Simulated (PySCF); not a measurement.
Calculation: PBE-D3(BJ)/def2-TZVP // B3LYP-D3(BJ)/def2-SVP in PySCF. Gas-phase values, no solvent. Excitations are Tamm–Dancoff values on a coarser integration grid. The basis has no diffuse functions, so Rydberg states are missing or too high.

Reference species (SMILES): `c1ccc2-c1ccc(C#N)cc2` (neutral, multiplicity 1).

| Quantity | Result |
|---|---|
| S1–T1 gap (TDA) | 0.48 eV |
| HOMO | -5.49 eV |

Changed species: `N#Cc1cccc2cccc-2c1`.

Q: What does the change do to the S1–T1 gap (TDA) and HOMO?

A: the S1–T1 gap (TDA) decreases by 0.05 eV, to 0.43 eV; the HOMO decreases by 0.03 eV, to -5.52 eV.
